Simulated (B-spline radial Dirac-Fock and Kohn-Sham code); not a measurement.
## Scattering functions of Mt¹⁰³⁺

System: Mt¹⁰³⁺ in the configuration [He] 2s2 2p2 (predicted ground configuration).

The run's input, task.json:

```json
{"items": [{
  "Z": 109,
  "q": 103,
  "cfg": [[1, 0, 2], [2, 0, 2], [2, 1, 2]],
  "A": 277,
  "rrms": 6.0196,
  "do": ["scatter"],
  "s": [0.0, 0.05, 0.1, 0.15, 0.2, 0.25, 0.3, 0.35, 0.4, 0.45, 0.5, 0.6, 0.7, 0.8, 0.9, 1.0, 1.1, 1.2, 1.4, 1.6, 1.8, 2.0, 2.5, 3.0, 3.5, 4.0, 5.0, 6.0],
  "pz": [0, 0.1, 0.2, 0.3, 0.4, 0.5, 0.6, 0.8, 1.0, 1.2, 1.4, 1.6, 1.8, 2.0, 2.5, 3.0, 4.0, 5.0, 7.0, 10.0, 15.0, 20.0, 30.0, 40.0, 60.0, 100.0],
  "hv_scatter": [1000, 2000, 5000, 17479.3, 20000, 100000, 500000, 1000000]
}]}
```

Run with: `python xray_run.py task.json out`

Calculated with an atomic code on a B-spline grid, using relativistic Hartree-Fock (Dirac-Fock) wave functions, averaged over the configuration. f₀ is the Fourier transform of the spherical electron density, S the Waller-Hartree incoherent function, and s = sin θ/λ.

| s (Å⁻¹) | f₀ | S |
| --- | --- | --- |
| 0 | 6.000 | 0.000 |
| 0.05 | 6.000 | 0.000 |
| 0.1 | 5.999 | 0.001 |
| 0.15 | 5.999 | 0.002 |
| 0.2 | 5.997 | 0.004 |
| 0.25 | 5.996 | 0.006 |
| 0.3 | 5.994 | 0.009 |
| 0.35 | 5.992 | 0.012 |
| 0.4 | 5.990 | 0.015 |
| 0.45 | 5.987 | 0.019 |
| 0.5 | 5.984 | 0.024 |
| 0.6 | 5.977 | 0.034 |
| 0.7 | 5.969 | 0.046 |
| 0.8 | 5.960 | 0.060 |
| 0.9 | 5.949 | 0.076 |
| 1 | 5.937 | 0.093 |
| 1.1 | 5.924 | 0.113 |
| 1.2 | 5.910 | 0.134 |
| 1.4 | 5.878 | 0.181 |
| 1.6 | 5.842 | 0.234 |
| 1.8 | 5.801 | 0.294 |
| 2 | 5.755 | 0.360 |
| 2.5 | 5.625 | 0.546 |
| 3 | 5.472 | 0.760 |
| 3.5 | 5.301 | 0.995 |
| 4 | 5.114 | 1.244 |
| 5 | 4.710 | 1.758 |
| 6 | 4.288 | 2.257 |

f₀ starts at the number of electrons, 6. The sum of ⟨r²⟩ over the electrons is 0.008587 bohr².
